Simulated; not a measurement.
The numbers below are computed, except where a source is named.
The uranium ion U50+, configuration [Kr] 4d6. Level of theory: Dirac Kohn-Sham, exchange-only PBE, spin-unpolarised, spherical densities, finite nucleus; open shells fill j = l - 1/2 first; Fermi nuclear charge, rms radius 5.8571 fm (a radial shooting solver on a logarithmic mesh with Libxc functionals).

Unscreened Slater integrals over Kohn-Sham orbitals (hartree). Large and small components are both included. Empty in this configuration: 5s1/2.

F0(4d5/2,4d5/2): 2.8548
F2(4d5/2,4d5/2): 1.4482
F4(4d5/2,4d5/2): 0.98704
F0(4d5/2,4d3/2): 2.8884
F2(4d5/2,4d3/2): 1.4609
G2(4d5/2,4d3/2): 1.4480
G4(4d5/2,4d3/2): 0.98749
F0(4d5/2,4p3/2): 2.8248
F2(4d5/2,4p3/2): 1.4353
G1(4d5/2,4p3/2): 1.7581
G3(4d5/2,4p3/2): 1.1332
F0(4d5/2,4p1/2): 2.9490
G3(4d5/2,4p1/2): 1.1877
F0(4d5/2,5s1/2): 2.0475
G2(4d5/2,5s1/2): 0.24176
F0(4d3/2,4d3/2): 2.9237
F2(4d3/2,4d3/2): 1.4770
F0(4d3/2,4p3/2): 2.8567
F2(4d3/2,4p3/2): 1.4437
G1(4d3/2,4p3/2): 1.7370
G3(4d3/2,4p3/2): 1.1241
F0(4d3/2,4p1/2): 2.9872
G1(4d3/2,4p1/2): 1.9114
F0(4d3/2,5s1/2): 2.0591
G2(4d3/2,5s1/2): 0.23325
F0(4p3/2,4p3/2): 2.8054
F2(4p3/2,4p3/2): 1.4491
F0(4p3/2,4p1/2): 2.9227
G2(4p3/2,4p1/2): 1.4269
F0(4p3/2,5s1/2): 2.0395
G1(4p3/2,5s1/2): 0.22093
F0(4p1/2,4p1/2): 3.0657
F0(4p1/2,5s1/2): 2.0820
G1(4p1/2,5s1/2): 0.21337
F0(5s1/2,5s1/2): 1.7363

Time and hardware: the run behind this took 0.11 s of wall time on one thread (processor not recorded).
